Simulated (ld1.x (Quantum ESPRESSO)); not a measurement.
# Pseudopotential generation for vanadium: TM semilocal, PBEsol, scalar-relativistic.

The input file (ld1.x (Quantum ESPRESSO) 7.5):

```
&input
   title='V', zed=23., rel=1, dft='PBESOL', iswitch=3,
   config='[Ar] 3d3 4s2 4p0',
   nld=3, rlderiv=1.65, eminld=-7.0, emaxld=5.0, deld=0.02
 /
 &inputp
   pseudotype=1, tm=.true., lloc=2,
   nlcc=.true.,
   file_pseudopw='V.pp', file_wfcaegen='ae.wfc', file_wfcncgen='nc.wfc'
 /
3
3S  1  0   2.00   0.00  0.95  0.95  0.0
3P  2  1   6.00   0.00  1.50  1.50  0.0
3D  3  2   3.00   0.00  1.45  1.45  0.0
 &test
   configts(1)='3s2 3p6 3d3 4s2 4p0'
 /
```

Command:

```bash
ld1.x < V.in > V.out
```

Resulting log (shortened: banner, matrices, multipoles, cross overlaps and the repeated all-electron block are left out):

```
Program LD1 v.7.5
     --------------------------- All-electron run ----------------------------

     V
     scalar relativistic calculation

     atomic number is 23.00
     dft =PBESOL   lsd =0 sic =0 latt =0  beta=0.20 tr2=1.0E-14
     Exchange-correlation= PBESOL
                           (   1   4  10   8   0   0   0)
     mesh =1181 r(mesh) = 100.93793 a.u. xmin = -7.00 dx = 0.01250
     1 Ry =  13.60569312 eV, c = 137.03599908

     n l     nl                  e(Ry)          e(Ha)          e(eV)
     1 0     1S 1( 2.00)      -393.8337      -196.9169     -5358.3810
     2 0     2S 1( 2.00)       -44.2380       -22.1190      -601.8891
     2 1     2P 1( 6.00)       -36.9544       -18.4772      -502.7899
     3 0     3S 1( 2.00)        -5.1474        -2.5737       -70.0346
     3 1     3P 1( 6.00)        -3.2300        -1.6150       -43.9468
     3 2     3D 1( 3.00)        -0.3810        -0.1905        -5.1837
     4 0     4S 1( 2.00)        -0.3466        -0.1733        -4.7157
     4 1     4P 1( 0.00)        -0.1048        -0.0524        -1.4254

     final scf error:  4.9E-15 reached in  28 iterations

     Etot =   -1895.971570 Ry,    -947.985785 Ha,  -25796.007356 eV

     Ekin =    1913.287696 Ry,     956.643848 Ha,   26031.605244 eV
     Encl =   -4514.877961 Ry,   -2257.438980 Ha,  -61428.044020 eV
     Eh   =     793.754128 Ry,     396.877064 Ha,   10799.575083 eV
     Exc  =     -88.135434 Ry,     -44.067717 Ha,   -1199.143662 eV

     normalization and overlap integrals

     s(1S/1S) =  1.000000  <r> =   0.0665  <r2> =    0.0059  r(max) =   0.0435
     s(2S/2S) =  1.000000  <r> =   0.3085  <r2> =    0.1125  r(max) =   0.2565
     s(2P/2P) =  1.000000  <r> =   0.2743  <r2> =    0.0927  r(max) =   0.2074
     s(3S/3S) =  1.000000  <r> =   0.9493  <r2> =    1.0402  r(max) =   0.8204
     s(3P/3P) =  1.000000  <r> =   1.0173  <r2> =    1.2210  r(max) =   0.8411
     s(3D/3D) =  1.000000  <r> =   1.4493  <r2> =    2.8542  r(max) =   0.8954
     s(4S/4S) =  1.000000  <r> =   3.3373  <r2> =   12.8724  r(max) =   2.7580
     s(4P/4P) =  1.000000  <r> =   4.6680  <r2> =   25.8837  r(max) =   3.6310

     ------------------------ End of All-electron run ------------------------

     --------------------- Generating NC pseudopotential ---------------------

      Generating local pot.: lloc=2, matching radius rcloc =   1.4500

      Computing core charge for nlcc:

       r > 0.49 : true rho core
       r < 0.49 : rho core = a sin(br)/r    a=  26.87  b=   5.47

      Integrated core pseudo-charge :   5.14

      Wfc   3S  rcut= 0.941  Using Troullier-Martins method

      Wfc   3P  rcut= 1.514  Using Troullier-Martins method

     ------------------- End of pseudopotential generation -------------------

     Computing logarithmic derivative in   1.64177
     Computing logarithmic derivative in   1.64177
     Computing the partial wave expansion
     R is outside the sphere for l=    0 j= 0.00
     R is outside the sphere for l=    1 j= 0.00
       no projector for channel:   2

     ---------------------- Testing the pseudopotential ----------------------

     V
     scalar relativistic calculation

     atomic number is 23.00   valence charge is 13.00
     dft =PBESOL   lsd =0 sic =0 latt =0  beta=0.20 tr2=1.0E-14
     mesh =1181 r(mesh) = 100.93793 xmin = -7.00 dx = 0.01250

     n l     nl             e AE (Ry)        e PS (Ry)    De AE-PS (Ry)
     1 0     3S   1( 2.00)       -5.14744       -5.14755        0.00011
     2 1     3P   1( 6.00)       -3.23003       -3.23004        0.00001
     3 2     3D   1( 3.00)       -0.38100       -0.38100        0.00000
     2 0     4S   1( 2.00)       -0.34660       -0.34957        0.00297
     3 1     4P   1( 0.00)       -0.10476       -0.10589        0.00113

     eps = 5.1E-15  iter = 19

     Etot =   -1895.971570 Ry,    -947.985785 Ha,  -25796.007356 eV
     Etotps =  -151.910014 Ry,     -75.955007 Ha,   -2066.841038 eV

     Ekin =      64.194350 Ry,      32.097175 Ha,     873.408620 eV
     Encl =    -333.648481 Ry,    -166.824241 Ha,   -4539.518848 eV
     Ehrt =     115.807996 Ry,      57.903998 Ha,    1575.648048 eV
     Ecxc =     -27.323964 Ry,     -13.661982 Ha,    -371.761463 eV
     (Ecc =      -9.062243 Ry,      -4.531121 Ha,    -123.298095 eV)
     Epseu=      29.060085 Ry,      14.530043 Ha,     395.382604 eV

     ---------------------- End of pseudopotential test ----------------------
```

ld1.x takes every shell without a wave as core, so the model core holds the 4s electrons as well and exchange and correlation see them twice. This cancels in the reference configuration, but the file is broken for other ones, and its errors say nothing about a proper core correction.

Generation and configuration tests took about 1.7 s on one core of a shared server CPU.

Transferability test of the new file with ld1.x, input:

```
&input
   title='V', zed=23., rel=1, dft='PBESOL', iswitch=2,
   config='[Ar] 3d3 4s2 4p0'
 /
 &test
   file_pseudo='V.pp', nconf=8,
   configts(1)='3s2 3p6 3d3 4s2 4p0',
   configts(2)='3s2 3p6 3d3 4s1 4p0',
   configts(3)='3s2 3p6 3d3 4s0 4p0',
   configts(4)='3s2 3p6 3d2 4s0 4p0',
   configts(5)='3s2 3p6 3d3.5 4s1.5 4p0',
   configts(6)='3s2 3p6 3d4 4s0 4p0',
   configts(7)='3s2 3p5 3d3 4s2 4p0',
   configts(8)='3s2 3p6 3d3 4s1.5 4p0'
 /
```

```bash
ld1.x < V.test.in > V.test.out
```

Pseudopotential blocks of its output, shortened (energy terms left out):

```
     ---------------------- Testing the pseudopotential ----------------------

     n l     nl             e AE (Ry)        e PS (Ry)    De AE-PS (Ry)
     1 0     3S   1( 2.00)       -5.14744       -5.14755        0.00011
     2 1     3P   1( 6.00)       -3.23003       -3.23004        0.00001
     3 2     3D   1( 3.00)       -0.38100       -0.38100        0.00000
     2 0     4S   1( 2.00)       -0.34660       -0.34957        0.00297
     3 1     4P   1( 0.00)       -0.10476       -0.10589        0.00113

     eps = 6.8E-15  iter = 13

     Etot =   -1895.971570 Ry,    -947.985785 Ha,  -25796.007356 eV
     Etotps =  -151.910014 Ry,     -75.955007 Ha,   -2066.841036 eV

     ---------------------- End of pseudopotential test ----------------------

          ---------------------- Testing the pseudopotential ----------------------

     n l     nl             e AE (Ry)        e PS (Ry)    De AE-PS (Ry)
     1 0     3S   1( 2.00)       -5.70658       -5.72220        0.01562  !
     2 1     3P   1( 6.00)       -3.78986       -3.80486        0.01500  !
     3 2     3D   1( 3.00)       -0.93007       -0.94588        0.01581  !
     2 0     4S   1( 1.00)       -0.80127       -0.83319        0.03192  !
     3 1     4P   1( 0.00)       -0.50029       -0.53284        0.03254  !

     eps = 4.5E-15  iter = 16

     Etot =   -1895.401986 Ry,    -947.700993 Ha,  -25788.257764 eV
     Etotps =  -151.324424 Ry,     -75.662212 Ha,   -2058.873671 eV
     dEtot_ae =       0.569584 Ry
     dEtot_ps =       0.585591 Ry,   Delta E=      -0.016006 Ry

     ---------------------- End of pseudopotential test ----------------------

          ---------------------- Testing the pseudopotential ----------------------

     n l     nl             e AE (Ry)        e PS (Ry)    De AE-PS (Ry)
     1 0     3S   1( 2.00)       -6.35983       -6.39107        0.03123  !
     2 1     3P   1( 6.00)       -4.44263       -4.47288        0.03025  !
     3 2     3D   1( 3.00)       -1.56314       -1.59740        0.03426  !
     2 0     4S   1( 0.00)       -1.29150       -1.37248        0.08098  !
     3 1     4P   1( 0.00)       -0.93631       -1.02592        0.08961  !

     eps = 5.8E-15  iter = 14

     Etot =   -1894.358087 Ry,    -947.179044 Ha,  -25774.054801 eV
     Etotps =  -150.225138 Ry,     -75.112569 Ha,   -2043.917130 eV
     dEtot_ae =       1.613483 Ry
     dEtot_ps =       1.684876 Ry,   Delta E=      -0.071393 Ry

     ---------------------- End of pseudopotential test ----------------------

          ---------------------- Testing the pseudopotential ----------------------

     n l     nl             e AE (Ry)        e PS (Ry)    De AE-PS (Ry)
     1 0     3S   1( 2.00)       -7.61131       -7.63410        0.02280  !
     2 1     3P   1( 6.00)       -5.67140       -5.69509        0.02369  !
     3 2     3D   1( 2.00)       -2.71285       -2.73674        0.02389  !
     2 0     4S   1( 0.00)       -2.01921       -2.11262        0.09341  !
     3 1     4P   1( 0.00)       -1.58483       -1.69414        0.10931  !

     eps = 2.6E-16  iter =  9

     Etot =   -1892.237664 Ry,    -946.118832 Ha,  -25745.204971 eV
     Etotps =  -148.075059 Ry,     -74.037529 Ha,   -2014.663807 eV
     dEtot_ae =       3.733906 Ry
     dEtot_ps =       3.834956 Ry,   Delta E=      -0.101049 Ry

     ---------------------- End of pseudopotential test ----------------------

          ---------------------- Testing the pseudopotential ----------------------

     n l     nl             e AE (Ry)        e PS (Ry)    De AE-PS (Ry)
     1 0     3S   1( 2.00)       -4.99675       -4.99907        0.00231
     2 1     3P   1( 6.00)       -3.08555       -3.08735        0.00180
     3 2     3D   1( 3.50)       -0.26637       -0.26901        0.00263
     2 0     4S   1( 1.50)       -0.31267       -0.31933        0.00666  !
     3 1     4P   1( 0.00)       -0.08798       -0.09158        0.00359

     eps = 7.3E-15  iter = 12

     Etot =   -1895.967749 Ry,    -947.983874 Ha,  -25795.955359 eV
     Etotps =  -151.904394 Ry,     -75.952197 Ha,   -2066.764569 eV
     dEtot_ae =       0.003822 Ry
     dEtot_ps =       0.005620 Ry,   Delta E=      -0.001799 Ry

     ---------------------- End of pseudopotential test ----------------------

          ---------------------- Testing the pseudopotential ----------------------

     n l     nl             e AE (Ry)        e PS (Ry)    De AE-PS (Ry)
     1 0     3S   1( 2.00)       -5.36057       -5.39495        0.03438  !
     2 1     3P   1( 6.00)       -3.45740       -3.48988        0.03248  !
     3 2     3D   1( 4.00)       -0.65780       -0.69303        0.03523  !
     2 0     4S   1( 0.00)       -0.68958       -0.74655        0.05697  !
     3 1     4P   1( 0.00)       -0.41843       -0.47463        0.05619  !

     eps = 7.6E-15  iter = 18

     Etot =   -1895.444999 Ry,    -947.722499 Ha,  -25788.842984 eV
     Etotps =  -151.348024 Ry,     -75.674012 Ha,   -2059.194769 eV
     dEtot_ae =       0.526572 Ry
     dEtot_ps =       0.561990 Ry,   Delta E=      -0.035419 Ry

     ---------------------- End of pseudopotential test ----------------------

          ---------------------- Testing the pseudopotential ----------------------

     n l     nl             e AE (Ry)        e PS (Ry)    De AE-PS (Ry)
     1 0     3S   1( 2.00)       -6.22617       -6.23661        0.01044  !
     2 1     3P   1( 5.00)       -4.28842       -4.29791        0.00949  !
     3 2     3D   1( 3.00)       -1.34928       -1.35664        0.00736  !
     2 0     4S   1( 2.00)       -0.93279       -0.94734        0.01455  !
     3 1     4P   1( 0.00)       -0.59097       -0.60723        0.01626  !

     eps = 3.8E-15  iter = 13

     Etot =   -1892.233853 Ry,    -946.116926 Ha,  -25745.153119 eV
     Etotps =  -148.166309 Ry,     -74.083154 Ha,   -2015.905326 eV
     dEtot_ae =       3.737717 Ry
     dEtot_ps =       3.743706 Ry,   Delta E=      -0.005988 Ry

     ---------------------- End of pseudopotential test ----------------------

          ---------------------- Testing the pseudopotential ----------------------

     n l     nl             e AE (Ry)        e PS (Ry)    De AE-PS (Ry)
     1 0     3S   1( 2.00)       -5.41387       -5.42142        0.00755  !
     2 1     3P   1( 6.00)       -3.49689       -3.50410        0.00721  !
     3 2     3D   1( 3.00)       -0.64351       -0.65094        0.00744  !
     2 0     4S   1( 1.50)       -0.56748       -0.58270        0.01522  !
     3 1     4P   1( 0.00)       -0.29455       -0.30871        0.01417  !

     eps = 1.2E-15  iter = 12

     Etot =   -1895.743726 Ry,    -947.871863 Ha,  -25792.907379 eV
     Etotps =  -151.677755 Ry,     -75.838877 Ha,   -2063.680982 eV
     dEtot_ae =       0.227844 Ry
     dEtot_ps =       0.232260 Ry,   Delta E=      -0.004416 Ry

     ---------------------- End of pseudopotential test ----------------------
```
